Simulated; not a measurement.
Values are calculated unless marked as measured or tabulated.
The promethium ion Pm4+, 57 electrons, occupied as [Kr] 4d10 4f3 5s2 5p5 5d1 (not the ground configuration).

Level of theory: Dirac Kohn-Sham, BLYP, spin-unpolarised, spherical densities, finite nucleus; open shells fill j = l - 1/2 first; Fermi nuclear charge, rms radius 4.962 fm (a radial shooting solver on a logarithmic mesh with Libxc functionals).

Energy parts (eV):
total: -272751.81
kinetic: 294936.68
electron-nucleus: -664311.49
Hartree: 102842.13
exchange-correlation: -6219.12

Orbitals (lengths in bohr, moments of r in powers of bohr; r(max) is where P^2 peaks):
[
 {"orbital": "1s1/2", "occ.": "2", "eigenvalue (eV)": "-45033.48", "r(max)": "0.01479"},
 {"orbital": "2s1/2", "occ.": "2", "eigenvalue (eV)": "-7364.347", "r(max)": "0.08396"},
 {"orbital": "2p1/2", "occ.": "2", "eigenvalue (eV)": "-6977.388", "r(max)": "0.06370"},
 {"orbital": "2p3/2", "occ.": "4", "eigenvalue (eV)": "-6417.033", "r(max)": "0.06924"},
 {"orbital": "3s1/2", "occ.": "2", "eigenvalue (eV)": "-1649.836", "r(max)": "0.2389"},
 {"orbital": "3p1/2", "occ.": "2", "eigenvalue (eV)": "-1483.819", "r(max)": "0.2258"},
 {"orbital": "3p3/2", "occ.": "4", "eigenvalue (eV)": "-1371.204", "r(max)": "0.2377"},
 {"orbital": "3d3/2", "occ.": "4", "eigenvalue (eV)": "-1082.316", "r(max)": "0.1899"},
 {"orbital": "3d5/2", "occ.": "6", "eigenvalue (eV)": "-1057.921", "r(max)": "0.1932"},
 {"orbital": "4s1/2", "occ.": "2", "eigenvalue (eV)": "-371.3348", "r(max)": "0.5515"},
 {"orbital": "4p1/2", "occ.": "2", "eigenvalue (eV)": "-308.0126", "r(max)": "0.5577"},
 {"orbital": "4p3/2", "occ.": "4", "eigenvalue (eV)": "-283.0856", "r(max)": "0.5828"},
 {"orbital": "4d3/2", "occ.": "4", "eigenvalue (eV)": "-178.6703", "r(max)": "0.5951"},
 {"orbital": "4d5/2", "occ.": "6", "eigenvalue (eV)": "-174.1827", "r(max)": "0.6032"},
 {"orbital": "5s1/2", "occ.": "2", "eigenvalue (eV)": "-86.4492", "r(max)": "1.251"},
 {"orbital": "5p1/2", "occ.": "2", "eigenvalue (eV)": "-67.8750", "r(max)": "1.349"},
 {"orbital": "5p3/2", "occ.": "3", "eigenvalue (eV)": "-63.7351", "r(max)": "1.411"},
 {"orbital": "4f5/2", "occ.": "3", "eigenvalue (eV)": "-53.0722", "r(max)": "0.6117"},
 {"orbital": "4f7/2", "occ.": "0", "eigenvalue (eV)": "-52.4826", "r(max)": "0.6159"},
 {"orbital": "5d3/2", "occ.": "1", "eigenvalue (eV)": "-37.7806", "r(max)": "1.740"},
 {"orbital": "5d5/2", "occ.": "0", "eigenvalue (eV)": "-37.2738", "r(max)": "1.764"},
 {"orbital": "6s1/2", "occ.": "0", "eigenvalue (eV)": "-31.6587", "r(max)": "2.802"},
 {"orbital": "6p1/2", "occ.": "0", "eigenvalue (eV)": "-26.3037", "r(max)": "3.132"},
 {"orbital": "6p3/2", "occ.": "0", "eigenvalue (eV)": "-25.3621", "r(max)": "3.247"},
 {"orbital": "5f5/2", "occ.": "0", "eigenvalue (eV)": "-17.4192", "r(max)": "3.155"},
 {"orbital": "5f7/2", "occ.": "0", "eigenvalue (eV)": "-17.3809", "r(max)": "3.167"}
]

The highest occupied level is 5d3/2 at -37.781 eV. The configuration is held as typed, so some empty levels lie below it. Summed over all electrons, <r^2> = 34.90 bohr^2, which gives a Langevin (diamagnetic) susceptibility term of -27.6 x 10^-6 cm^3/mol.

Run time: the calculation behind this took 0.23 s (wall time) on one thread (processor not recorded).
